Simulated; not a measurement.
`C#C[O][SbH2]` + `N[SiH3]` → `[SiH3][NH][SbH2]` + `C#CO`  (ligand exchange at the Sb–O bond)

Isolated molecules relaxed with PBE0-D4/def2-TZVP; ΔE leaves out vibrations. CCSD(T)/CBS adds triple-zeta CCSD(T) − MP2 to the extrapolated MP2 energy (def2 sets, frozen cores). This one scheme is used for every species. DFT in def2-TZVPP. B3LYP here is the variant with VWN-RPA as its local correlation; programs differ in this. Elements past krypton have def2 core potentials. For Sb outer-core shells are correlated without core-valence functions, which leaves a few kJ/mol of doubt a bond. One conformer a species, not always the lowest.

CCSD(T)/CBS gives +26.3 kJ/mol.

Question: Another level gave +42.5 kJ/mol. Which?
A. B3LYP/def2-TZVPP
B. CCSD(T)/def2-TZVPP
C. BLYP/def2-TZVPP
D. HF/def2-TZVPP

Answer: C. BLYP 42.5, HF/def2-TZVPP 32.5, CCSD(T)/def2-TZVPP 24.8, B3LYP 37.9 kJ/mol.

Largest T1 diagnostic among the species: 0.015.

The D4 term adds −3.9 kJ/mol with B3LYP and −2.1 kJ/mol with PBE0; it sums over pairs of atoms, weighted by their polarisabilities, and B3LYP, whose exchange is more repulsive, gets the larger term. From BLYP to BHLYP (50 % exact exchange), in def2-TZVPP and without D4, ΔE moves by −8.1 kJ/mol. At CCSD(T), def2-SVP lies −3.4 kJ/mol from the extrapolated value and def2-TZVPP −1.5 kJ/mol.

CCSD(T)/CBS has its own doubt, a few kJ/mol and more with outer-core shells, so smaller differences from it don't rank the levels.

Wall times of runs on species here (5 to 9 atoms): PBE0-D4/def2-TZVPP single point (4 runs), 0.45 to 4.1 s each; CCSD(T)/def2-SVP single point (4 runs), 0.3 to 5.5 s each; CCSD(T)/def2-TZVPP single point (4 runs), 2.7 s to 2.4 min each; PBE0-D4/def2-TZVP vibrational analysis (4 runs), 10 s to 2.7 min each. They ran on 2 to 4 threads of various AMD EPYC and Arm Neoverse processors. The hosts were shared, so the times are rough. The program was a development build.
